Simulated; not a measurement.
Reaction (substitution at a C–Al bond): `[CH3][Al]([CH3])[OH]` + `C[NH][AlH2]` → `C[N](C)[AlH2]` + `[CH3][AlH][OH]`

Computed with an electronic-structure code on PBE0-D4/def2-TZVP structures; ΔE is electronic, products minus reactants. CCSD(T)/CBS is the MP2 limit (def2-TZVPP, def2-QZVPP) plus CCSD(T) − MP2 in def2-TZVPP, frozen cores. This one scheme is used for every species. DFT in def2-TZVPP. B3LYP here is the variant with VWN-RPA as its local correlation; programs differ in this. One conformer a species, not always the lowest.

```csv
level,ΔE (kJ/mol)
PBE-D4,69.7
B97M-V,63.5
B3LYP-D4,69.3
CAM-B3LYP-D4,69.0
PBE,72.1
r2SCAN0,74.5
CAM-B3LYP,70.8
CCSD(T)/def2-TZVPP,69.1
```

**Question.** What does CCSD(T)/CBS give? (An estimate is asked.)

**Answer.** Computed: +72.5 kJ/mol. The listed levels differ from it by -2.8, -9.0, -3.2, -3.5, -0.4, 2.0, -1.7, -3.4 kJ/mol.

**Question.** What do rigid-rotor, harmonic-oscillator terms from PBE0-D4/def2-TZVP frequencies (298.15 K, 1 bar) make of the CCSD(T)/CBS value? (An estimate is asked.)

**Answer.** The calculation gave: ΔZPE = -1.9 kJ/mol, ΔH = +68.1 kJ/mol, ΔS = -39 J/(mol·K), ΔG = +79.6 kJ/mol. Modes under 50 cm⁻¹ make the entropy rough.

Largest T1 diagnostic among the species: 0.012.

At CCSD(T), def2-SVP lies −19.6 kJ/mol from the extrapolated value and def2-TZVPP −3.4 kJ/mol. The D4 term adds −3.9 kJ/mol with B3LYP and −1.9 kJ/mol with PBE0; it sums over pairs of atoms, weighted by their polarisabilities, and B3LYP, whose exchange is more repulsive, gets the larger term. Leaving LDA and LC-ωPBE aside and taking each functional with its dispersion term where it has one, the values, not all of them listed here, spread over 10.6 kJ/mol, from B97M-V to r2SCANh-D4. LDA lies −8.8 kJ/mol from PBE without D4.

CCSD(T)/CBS has its own doubt, a few kJ/mol and more with outer-core shells, so smaller differences from it don't rank the levels.

Wall-clock times of runs on species here (8 to 12 atoms): PBE-D4/def2-TZVPP single point (4 runs), 2.5 to 5.5 s each; CCSD(T)/def2-SVP single point (4 runs), 1.5 to 7.5 s each; B3LYP-D4/def2-TZVPP single point (4 runs), 3.8 to 10 s each; B97M-V/def2-TZVPP single point (4 runs), 7 to 21 s each; PBE0-D4/def2-TZVP relaxation (4 runs), 17 s to 1.9 min each; PBE0-D4/def2-TZVP vibrational analysis (4 runs), 86 s to 5.2 min each. They ran on 2 threads (processor not recorded). The program was a development build.
